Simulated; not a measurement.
`FC[C@@]1(F)O[C@H]1F` + `[SH][SnH2][Cl]` → `FC[S][SnH2][Cl]` + `F[C@@H]1O[C@H]1F`  (substitution at a C–C bond)

Computed with an electronic-structure code on PBE0-D4/def2-TZVP structures; ΔE is electronic, products minus reactants. CCSD(T)/CBS adds triple-zeta CCSD(T) − MP2 to the extrapolated MP2 energy (def2 sets, frozen cores). DFT in def2-TZVPP. B3LYP here is the variant with VWN-RPA as its local correlation; programs differ in this. def2 core potentials past Kr. For Sn outer-core shells are correlated without core-valence functions, which leaves a few kJ/mol of doubt a bond. One conformer a species, not always the lowest.

`FC[C@@]1(F)O[C@H]1F`:

```xyz
10

F    -1.320    0.927    1.436
C    -0.177    1.035    0.685
C    -0.227    0.068   -0.455
F    -1.267    0.291   -1.281
O     0.985   -0.180   -1.110
C     0.378   -1.250   -0.448
F     1.030   -1.693    0.639
H     0.690    0.815    1.310
H    -0.107    2.053    0.291
H     0.015   -2.066   -1.067
```

`[SH][SnH2][Cl]`:

```xyz
6

S     1.630    0.754    0.660
Sn   -0.232   -0.502   -0.143
Cl   -1.099    0.552   -2.035
H     0.854    1.724    1.174
H    -1.501   -0.511    0.987
H     0.347   -2.017   -0.643
```

`FC[S][SnH2][Cl]`:

Z-matrix (Å, degrees):
```
C
S 1 1.803
F 1 1.374 2 112.5
H 1 1.091 2 110.8 3 -121.3
H 1 1.092 2 106.1 3 118.7
Sn 2 2.392 1 98.9 3 67.8
Cl 6 2.335 2 105.4 1 51.4
H 6 1.698 2 113.3 1 -63.3
H 6 1.699 2 108.1 1 167.0
```

`F[C@@H]1O[C@H]1F`:

Z-matrix (Å, degrees):
```
C
O 1 1.395
C 1 1.447 2 58.8
F 1 1.344 2 115.3 3 -111.2
H 1 1.086 2 116.8 3 114.1
F 3 1.344 1 120.1 2 103.1
H 3 1.086 1 123.1 2 -103.5
```

| level | ΔE (eV) |
| --- | --- |
| PBE-D4 | 0.17 |
| B3LYP | 0.25 |
| HF/CBS(def2) | 0.37 |
| CCSD/CBS(def2) | 0.27 |

Question: What does CCSD(T)/CBS give? (Estimate.)

Answer: the program gave: +0.25 eV. The listed levels differ from it by -0.08, 0.00, 0.12, 0.02 eV.

Largest T1 diagnostic among the species: 0.013.

The D4 term adds −0.04 eV with B3LYP and −0.02 eV with PBE0; it sums over pairs of atoms, weighted by their polarisabilities, and B3LYP, whose exchange is more repulsive, gets the larger term. In def2-TZVPP, CCSD(T) changes the Hartree–Fock value by −0.09 eV (the triples alone add −0.03 eV) and MP2 changes it by −0.13 eV. From PBE to PBE0 (25 % exact exchange), in def2-TZVPP and without D4, ΔE moves by +0.06 eV.

CCSD(T)/CBS has its own doubt, a few kJ/mol and more with outer-core shells, so smaller differences from it don't rank the levels.

Wall times of runs on species here (6 to 10 atoms): PBE-D4/def2-TZVPP single point (4 runs), 0.8 to 7 s each; PBE0-D4/def2-TZVPP single point (4 runs), 0.95 to 8.1 s each; PBE0-D4/def2-TZVP relaxation (4 runs), 9 to 91 s each; PBE0-D4/def2-TZVP vibrational analysis (3 runs), 34 s to 6.1 min each; CCSD(T)/def2-TZVPP single point (4 runs), 25 s to 8 min each. They ran on 2 to 4 threads of various Arm Neoverse and Intel Xeon processors (where recorded). Some hosts were shared, so the times are rough. The program was a development build.
